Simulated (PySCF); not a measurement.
# $^{29}$Si chemical shifts

Computed data (PySCF): NMR shieldings at PBE0/pcSseg-1/GIAO, GFN2-xTB geometry. One averaged value for each set of equivalent atoms, one conformer, no relativistic terms, no solvent model.

Shieldings were converted by a linear fit to measured shifts: $^{29}$Si: δ = 279.94 − 0.822σ (rms 8.9 ppm, 72 shifts, 25.8 ppm with the 6 outliers that the fit left out vs TMS, solution or neat liquid). A few per cent of atoms miss by over 2 rms, more outside the fitted compound classes.

Task: Give the $^{29}$Si shifts of `C[SiH2]CS[Si@@H](F)[SiH3]`, `C[Si@H]1C[C@@H](F)C1`, `FC[C@@H]1CC[SiH2]1`, `F[SiH]1CCCC1`.

Result: 
```
                                           compound                                        environment  δ (ppm)
[CH3:1][SiH2:2][CH2:3][S:4][Si@@H:5]([F:6])[SiH3:7]                 Si5: silicon bonded to F, S, Si, H     24.0
[CH3:1][SiH2:2][CH2:3][S:4][Si@@H:5]([F:6])[SiH3:7]                    Si2: silicon bonded to 2 C, 2 H    -40.1
[CH3:1][SiH2:2][CH2:3][S:4][Si@@H:5]([F:6])[SiH3:7]                     Si7: silicon bonded to Si, 3 H   -105.3
                               C[Si@H]1C[C@@H](F)C1     silicon bonded to 3 C, H, in a 4-membered ring    -37.7
                                 FC[C@@H]1CC[SiH2]1   silicon bonded to 2 C, 2 H, in a 4-membered ring    -37.2
                                       F[SiH]1CCCC1  silicon bonded to 2 C, F, H, in a 5-membered ring     27.8
```

Task: Order these by $^{29}$Si shift, lowest first.
A. C#CP=C=C(C)[SiH3]
B. F[SiH]1CCCC1
C. FC(F)(F)C[SiH2]P
D. F[C@H]1CC[SiH2]C1

Result: A (-57.2 ppm, silicon bonded to C, 3 H), C (-47.4 ppm, silicon bonded to C, P, 2 H), D (-37.4 ppm, silicon bonded to 2 C, 2 H, in a 5-membered ring), B (27.8 ppm, silicon bonded to 2 C, F, H, in a 5-membered ring).

Cost: 8 timed runs behind this (PBE0/pcSseg-1 NMR shielding; inputs of 13 to 18 atoms) took 15 to 79 s of wall time each (median 34 s), on one thread of various Arm Neoverse and Intel Xeon processors (where recorded). Some hosts were shared with other jobs.
